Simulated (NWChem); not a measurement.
|  | SMILES | formula | geometry optimised at |
|---|---|---|---|
| A | O=C[Si@H](F)[SiH3] | CH5FOSi2 | PBE-D3(BJ)/def2-SVP |
| B | [Cl][AlH][Cl] | AlHCl2 | PBE-D3(BJ)/def2-SVP |
| C | [NH]([Al]([OH])[OH])C | CH6AlNO2 | B3LYP/6-31G* (spherical d) |
| D | F[Si]S | SiHSF, singlet | PBE-D3(BJ)/def2-SVP |

Task: Rank by vertical ionisation energy (ΔSCF), lowest first, as NWChem gives it at B3LYP/6-31+G*. Flexible species stand in one conformer each, which need not be the lowest.

Result: C (8.97 eV), A (9.56 eV), D (9.81 eV), B (11.54 eV)
